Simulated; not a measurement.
Born–Oppenheimer molecular dynamics of AlCl$_{2}$H$_{3}$O (7 atoms, charge 0, multiplicity 1). It starts from a rough guess of a transition structure, not a stationary point.

Theory: UKS revPBE/STO-3G.

```yaml
ensemble: NVE (velocity Verlet)
time_step: 0.5 fs
steps_asked: 150
starting_velocities_drawn_for: 100 K
seed: 500298
```

Frames 5 fs apart, positions in Å.

Velocities at 5.0 fs (Å/ps):

```
Al 9.10 7.53 1.33
O -11.25 -7.44 5.57
Cl 0.43 -2.28 -0.74
Cl -2.08 0.43 0.14
H 54.66 47.02 -43.70
H -50.59 -19.86 -57.38
H -11.01 -45.76 -1.67
```

```xyz
7
Properties=species:S:1:pos:R:3 time_fs=5.0 energy_less_start_eV=-1.145 T=1867
Al -0.715 -0.520 -0.211
O 0.849 0.857 -0.327
Cl -0.093 -2.399 -0.711
Cl -2.521 0.402 -0.351
H 0.752 0.607 0.791
H -0.017 -0.050 1.373
H 1.822 1.121 -0.839
7
Properties=species:S:1:pos:R:3 time_fs=10.0 energy_less_start_eV=-1.865 T=2980
Al -0.657 -0.474 -0.194
O 0.787 0.820 -0.315
Cl -0.091 -2.413 -0.717
Cl -2.535 0.405 -0.353
H 1.139 0.863 0.627
H -0.361 -0.242 1.097
H 1.635 0.804 -0.751
7
Properties=species:S:1:pos:R:3 time_fs=15.0 energy_less_start_eV=-1.663 T=2665
Al -0.600 -0.429 -0.176
O 0.728 0.792 -0.308
Cl -0.087 -2.429 -0.729
Cl -2.554 0.410 -0.361
H 1.346 1.071 0.544
H -0.641 -0.496 1.510
H 1.629 0.441 -0.946
7
Properties=species:S:1:pos:R:3 time_fs=20.0 energy_less_start_eV=-1.232 T=1998
Al -0.564 -0.401 -0.117
O 0.732 0.772 -0.326
Cl -0.083 -2.440 -0.746
Cl -2.570 0.416 -0.378
H 1.288 1.225 0.396
H -0.739 -0.691 1.567
H 1.182 0.238 -0.971
7
Properties=species:S:1:pos:R:3 time_fs=25.0 energy_less_start_eV=-1.181 T=1927
Al -0.568 -0.399 -0.014
O 0.729 0.770 -0.362
Cl -0.076 -2.442 -0.767
Cl -2.580 0.422 -0.401
H 1.360 1.256 0.281
H -0.619 -0.738 1.229
H 1.262 0.107 -1.126
7
Properties=species:S:1:pos:R:3 time_fs=30.0 energy_less_start_eV=-1.906 T=3042
Al -0.605 -0.415 0.077
O 0.739 0.760 -0.439
Cl -0.069 -2.432 -0.793
Cl -2.579 0.427 -0.427
H 1.519 1.170 0.160
H -0.401 -0.813 1.763
H 1.433 0.360 -0.977
7
Properties=species:S:1:pos:R:3 time_fs=35.0 energy_less_start_eV=-2.546 T=4029
Al -0.656 -0.458 0.192
O 0.776 0.766 -0.515
Cl -0.063 -2.409 -0.818
Cl -2.568 0.429 -0.453
H 1.356 1.128 0.238
H -0.233 -0.624 1.817
H 1.586 0.366 -1.183
7
Properties=species:S:1:pos:R:3 time_fs=40.0 energy_less_start_eV=-1.952 T=3111
Al -0.705 -0.517 0.308
O 0.819 0.766 -0.599
Cl -0.061 -2.371 -0.838
Cl -2.545 0.427 -0.476
H 1.153 1.071 0.353
H -0.150 -0.259 1.498
H 1.465 0.372 -1.235
7
Properties=species:S:1:pos:R:3 time_fs=45.0 energy_less_start_eV=-1.730 T=2767
Al -0.755 -0.579 0.378
O 0.802 0.762 -0.660
Cl -0.063 -2.322 -0.850
Cl -2.513 0.420 -0.494
H 1.303 0.938 0.223
H 0.077 0.161 1.764
H 1.651 0.287 -1.192
7
Properties=species:S:1:pos:R:3 time_fs=50.0 energy_less_start_eV=-1.720 T=2745
Al -0.787 -0.623 0.435
O 0.782 0.742 -0.717
Cl -0.069 -2.263 -0.853
Cl -2.473 0.407 -0.506
H 1.451 0.901 0.101
H -0.056 0.200 1.658
H 1.599 0.188 -1.063
7
Properties=species:S:1:pos:R:3 time_fs=55.0 energy_less_start_eV=-1.674 T=2678
Al -0.806 -0.650 0.468
O 0.776 0.704 -0.748
Cl -0.079 -2.200 -0.848
Cl -2.428 0.389 -0.513
H 1.305 1.088 0.058
H -0.352 -0.023 1.543
H 1.391 -0.040 -1.263
7
Properties=species:S:1:pos:R:3 time_fs=60.0 energy_less_start_eV=-1.567 T=2514
Al -0.827 -0.670 0.454
O 0.744 0.655 -0.769
Cl -0.090 -2.136 -0.836
Cl -2.380 0.366 -0.515
H 1.336 1.136 -0.108
H -0.394 -0.079 2.106
H 1.175 -0.152 -1.271
```

Of the whole run (75 fs, mean temperature of the second half 2790 K): The conserved energy stayed within 2.3 meV per atom of its start (net change -0.47 meV per atom), so the integration is sound. The system heated up, since it started high on the potential surface and ran downhill. A run of 0.075 ps of so small a system gives no equilibrium averages. The orbitals stay closed-shell, which can raise the energy where a bond breaks towards radicals; this wasn't checked here. Limits of this set-up: minimal basis.

The run took 5.3 min on 1 thread of Arm Neoverse V1, with other jobs on the host, peak memory 0.1 GiB.
